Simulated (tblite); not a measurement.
Species: imidazo[1,2-a]pyridine, C7H6N2.
Bonds: C1–C2 (aromatic), C2–C3 (aromatic), C3–N4 (aromatic), N4–C5 (aromatic), C5–C6 (aromatic), C6–N7 (aromatic), N7–C8 (aromatic), C8–C9 (aromatic), C1–C9 (aromatic), N4–C8 (aromatic). Hydrogens: H10 on C1; H11 on C2; H12 on C3; H13 on C5; H14 on C6; H15 on C9.

Computed with GFN2-xTB (tblite), gas phase: Langevin dynamics at 300 K from the optimised GFN2-xTB geometry, time step 0.5 fs, friction 0.01 fs⁻¹, 2000 steps. The instantaneous temperature is 2·E(kin)/(3Nk) with all 3N coordinates.

```csv
t (fs),T (K),E(pot) above start (eV),C1–C2 (Å),C2–C3 (Å),C3–N4 (Å),N4–C5 (Å),C5–C6 (Å),C1–H10 (Å)
0,239,0.000,1.412,1.360,1.353,1.358,1.375,1.079
25,97,0.307,1.415,1.356,1.349,1.352,1.366,1.095
50,237,0.257,1.431,1.375,1.385,1.343,1.376,1.074
75,174,0.323,1.414,1.367,1.363,1.342,1.374,1.066
100,182,0.281,1.426,1.377,1.362,1.364,1.377,1.105
125,168,0.269,1.439,1.376,1.347,1.328,1.379,1.082
150,190,0.322,1.439,1.347,1.369,1.348,1.379,1.094
175,232,0.362,1.395,1.325,1.356,1.348,1.386,1.077
200,236,0.396,1.374,1.368,1.353,1.351,1.395,1.077
225,314,0.335,1.401,1.387,1.318,1.396,1.398,1.064
250,315,0.426,1.440,1.403,1.357,1.422,1.372,1.125
275,247,0.464,1.439,1.393,1.305,1.354,1.347,1.092
300,231,0.565,1.397,1.368,1.340,1.382,1.330,1.064
325,306,0.464,1.372,1.373,1.364,1.339,1.354,1.122
350,357,0.435,1.399,1.349,1.349,1.344,1.375,1.101
375,279,0.582,1.409,1.373,1.374,1.364,1.353,1.044
400,289,0.542,1.386,1.375,1.316,1.355,1.342,1.086
425,320,0.685,1.412,1.335,1.338,1.383,1.350,1.105
450,268,0.548,1.423,1.320,1.329,1.362,1.368,1.082
475,320,0.552,1.442,1.377,1.331,1.339,1.396,1.033
500,294,0.634,1.405,1.373,1.319,1.328,1.404,1.105
525,373,0.605,1.394,1.369,1.357,1.361,1.404,1.154
550,462,0.558,1.374,1.377,1.353,1.362,1.416,1.017
575,365,0.726,1.407,1.378,1.362,1.377,1.394,1.098
600,432,0.733,1.405,1.360,1.398,1.417,1.387,1.165
625,450,0.679,1.396,1.365,1.329,1.332,1.403,1.038
650,396,0.805,1.389,1.358,1.359,1.368,1.459,1.046
675,365,0.740,1.409,1.359,1.332,1.343,1.424,1.133
700,323,0.691,1.416,1.335,1.334,1.312,1.406,1.122
725,344,0.718,1.392,1.370,1.370,1.370,1.404,1.027
750,310,0.792,1.415,1.375,1.371,1.355,1.374,1.093
775,304,0.617,1.387,1.403,1.363,1.370,1.383,1.096
800,329,0.395,1.371,1.378,1.331,1.350,1.392,1.070
825,306,0.471,1.404,1.353,1.349,1.358,1.385,1.110
850,282,0.480,1.459,1.330,1.315,1.350,1.375,1.083
875,234,0.557,1.419,1.332,1.324,1.339,1.389,1.044
900,304,0.367,1.430,1.350,1.329,1.332,1.377,1.087
925,312,0.317,1.411,1.369,1.341,1.355,1.397,1.077
950,215,0.509,1.388,1.383,1.398,1.356,1.420,1.085
975,290,0.266,1.394,1.370,1.374,1.345,1.388,1.090
1000,250,0.279,1.419,1.361,1.352,1.369,1.366,1.089
```

**Question.** From 500 fs on, how do temperature and potential energy compare with equipartition?

**Answer.** The mean temperature of these 21 frames is 330 K against the target 300 K, and the mean potential energy 0.57 eV against 39 × kT/2 = 0.50 eV for 39 classical harmonic modes. For 15 atoms in a canonical ensemble the temperature itself scatters by T·√(2/(3N)) = 63 K; here its standard deviation is 65 K. The whole run lasts only 10 friction times of 100 fs, so these averages carry a wide statistical error.

**Question.** What are the kinetic and total energies of the listed frame with the highest potential energy?

**Answer.** The one at 650 fs, 0.805 eV above the start. Its kinetic energy is 3NkT/2 = 0.769 eV at 396 K, so the sum is 1.57 eV; over the listed frames the sum runs from 0.46 to 1.57 eV, since the thermostat adds and removes energy.

**Question.** How much do the listed bonds fluctuate from 500 fs on?

**Answer.** 
```
  bond  at the start (Å)  mean (Å)  standard deviation (Å)
 C1–C2             1.412     1.404                   0.019
 C2–C3             1.360     1.364                   0.017
 C3–N4             1.353     1.351                   0.023
 N4–C5             1.358     1.355                   0.021
 C5–C6             1.375     1.397                   0.020
C1–H10             1.079     1.087                   0.038
```

The motion is classical and holds no zero-point motion.

The cost below is that of the whole dynamics run. Cost: about 40 s of CPU time on one thread; the machine was shared, so the figure is rough.
